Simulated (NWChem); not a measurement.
|  | SMILES | formula | geometry optimised at |
|---|---|---|---|
| A | N#C/N=C\[SiH3] | C2H4N2Si | PBE0/def2-SVP |
| B | C1=N[SiH2]N=C1 | C2H4N2Si | PBE0/def2-SVP |
| C | C1O[C@H](C=O)C=1 | C4H4O2 | PBE0/def2-SVP |
| D | N#C/C=N\[SiH3] | C2H4N2Si | PBE0/def2-SVP |

Rank by dipole moment, lowest first, as NWChem gives it at PBE0/def2-TZVP. Flexible species stand in one conformer each, which need not be the lowest.

B (1.15 D), D (1.98 D), C (2.75 D), A (4.51 D)
